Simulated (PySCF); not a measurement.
Someone meant to run PBE0/def2-SVP in PySCF on F₄Te, charge +1, doublet, at a GFN2-xTB geometry (a state made from the parent by changing its charge; the spin is typed, not shown lowest) (core potentials on Te).

The PySCF input:
```python
from pyscf import gto, scf, dft

mol = gto.Mole()
mol.atom = '''
Te
F  1 1.984068
F  1 1.856566 2 86.318235
F  1 1.984068 3 86.318235 2 171.249565
F  1 1.856566 3 99.705795 2 85.624783
'''
mol.basis = 'def2-svp'
mol.ecp = {'Te': 'def2-svp'}
mol.charge = 1
mol.spin = 1
mol.verbose = 3
mol.build()

mf = dft.RKS(mol)
mf.xc = 'pbe0'
mf.kernel()
mf.analyze()
```

The log (banner, timings and long lists left out):

```
converged SCF energy = -666.235014172855
**** MO energy ****
                Roothaan           | alpha              | beta
MO #1   energy= -25.0740891132707  | -25.0789548503996  | -25.0692233761427  occ= 2
MO #2   energy= -25.0740854368115  | -25.0789510308221  | -25.069219842801   occ= 2
MO #3   energy= -25.0650157728331  | -25.0655670175751  | -25.0644645280908  occ= 2
MO #4   energy= -25.0649325976979  | -25.0654831018862  | -25.0643820935095  occ= 2
MO #5   energy= -6.79296598895194  | -6.79416351681468  | -6.79176846109141  occ= 2
MO #6   energy= -4.91624517729845  | -4.91705925353567  | -4.91543110106121  occ= 2
MO #7   energy= -4.91425859241236  | -4.91486504561851  | -4.91365213920621  occ= 2
MO #8   energy= -4.91300267800145  | -4.91472090076871  | -4.91128445522409  occ= 2
MO #9   energy= -2.09516598899629  | -2.09616976960488  | -2.09416220827241  occ= 2
MO #10  energy= -2.09498620708869  | -2.09659981761369  | -2.09337259656369  occ= 2
MO #11  energy= -2.09021022637987  | -2.09100562309307  | -2.08941482966663  occ= 2
MO #12  energy= -2.08848314933292  | -2.09029476253437  | -2.08667153592769  occ= 2
MO #13  energy= -2.0875190369473   | -2.08881798635892  | -2.08622008753569  occ= 2
MO #14  energy= -1.5035872982695   | -1.50789998374797  | -1.49927461301178  occ= 2
MO #15  energy= -1.46358056627863  | -1.46522824561483  | -1.46193288694242  occ= 2
MO #16  energy= -1.4567435241168   | -1.4709995253959   | -1.44248752283768  occ= 2
MO #17  energy= -1.4415115833758   | -1.45286375849673  | -1.43015940813551  occ= 2
MO #18  energy= -1.00139007481059  | -1.01105448500323  | -0.991725672258866 occ= 2
MO #19  energy= -0.811856800287322 | -0.830258727827937 | -0.793454872746117 occ= 2
MO #20  energy= -0.801178800058807 | -0.804979350216213 | -0.797378249901104 occ= 2
MO #21  energy= -0.780758459417865 | -0.789698784915482 | -0.771818137739806 occ= 2
MO #22  energy= -0.735226183922418 | -0.737753979624955 | -0.732698388219909 occ= 2
MO #23  energy= -0.721865909076362 | -0.742653589563841 | -0.701078228583033 occ= 2
MO #24  energy= -0.720945606128794 | -0.729555695908988 | -0.712334886148505 occ= 2
MO #25  energy= -0.707961878887175 | -0.709571663834501 | -0.70635209394045  occ= 2
MO #26  energy= -0.705341400153816 | -0.71034207371956  | -0.70034076855283  occ= 2
MO #27  energy= -0.702678462459259 | -0.707136415477008 | -0.698220509447112 occ= 2
MO #28  energy= -0.692096566854205 | -0.695644657989121 | -0.68854847571947  occ= 2
MO #29  energy= -0.688584611723531 | -0.691567505084469 | -0.685601718362651 occ= 2
MO #30  energy= -0.617159831621393 | -0.679802667138436 | -0.554517659651252 occ= 1
MO #31  energy= -0.362855697185104 | -0.370929350137365 | -0.354782044232814 occ= 0
MO #32  energy= -0.309425413301305 | -0.314527802035328 | -0.304323024779398 occ= 0
MO #33  energy= -0.28725576611117  | -0.302622292207349 | -0.271889240014463 occ= 0
MO #34  energy= -0.025490333880537 | -0.0291110556113898 | -0.0218696103835857 occ= 0
MO #35  energy= 0.0443004768399093 | 0.0420113257388606 | 0.0465896279410023 occ= 0
MO #36  energy= 0.0478078310799932 | 0.0440623903673728 | 0.0515532744554423 occ= 0
MO #37  energy= 0.0720606762925248 | 0.0698826630655291 | 0.0742386895194893 occ= 0
MO #38  energy= 0.074909376839192  | 0.0727782784354582 | 0.0770404752429232 occ= 0

WARN: System has nonzero charge 1; the dipole moment is origin-dependent.
Location of origin: [0. 0. 0.]

Dipole moment(X, Y, Z, Debye): -0.22495,  1.72192, -1.44521
```

Q: Find the mistake and give the fix.

A: A restricted method was typed for an open shell. The run ends without an error, but with the result of another method (restricted open-shell): -666.23501 Eh against -666.23921 Eh for the correct input (2.63 kcal/mol). Signs: <S^2> 0.75 in place of 0.77. Mend: use the unrestricted one.
```diff
-mf = dft.RKS(mol)
+mf = dft.UKS(mol)
 mf.xc = 'pbe0'
```
